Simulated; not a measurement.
Reaction (homolysis of the B–Cl bond): `CB(Cl)O[SiH3]` → `C[B]O[SiH3]`• + Cl•

Gas-phase electronic energies from the program, PBE0-D4/def2-TZVP geometries. CCSD(T)/CBS adds triple-zeta CCSD(T) − MP2 to the extrapolated MP2 energy (def2 sets, frozen cores). This one scheme is used for every species, atoms too. Open shells (•) are unrestricted, without spin–orbit coupling. Spin–orbit coupling would lower the free atoms: a little for Cl. One conformer a species, not always the lowest.

```csv
species,HF/def2-SVP energy (Eh)
`CB(Cl)O[SiH3]`,-889.15187
`C[B]O[SiH3]`•,-429.67712
Cl•,-459.31930
```

Task: Work out ΔE.

Result: ΔE = (-429.67712) + (-459.31930) − (-889.15187) = 0.15545 Eh = +408.1 kJ/mol. CCSD(T)/CBS gives +528.0 kJ/mol.

Largest T1 diagnostic among the species: 0.014.

Leaving LDA and LC-ωPBE aside and taking each functional with its dispersion term where it has one, the values, not all of them listed here, spread over 33.9 kJ/mol, from BHLYP-D4 to ωB97M-V. LDA lies +72.7 kJ/mol from PBE without D4, its usual overbinding. From BLYP to BHLYP (50 % exact exchange), in def2-TZVPP and without D4, ΔE moves by +4.1 kJ/mol.

Wall times of runs on species here (10 to 11 atoms): PBE0-D4/def2-TZVPP single point (2 runs), 3.8 to 5.5 s each; CCSD(T)/def2-TZVPP single point (2 runs), 2.9 to 5.7 min each. They ran on 4 threads of Arm Neoverse N1 (where recorded). Some hosts were shared with other jobs. The program was a development build.
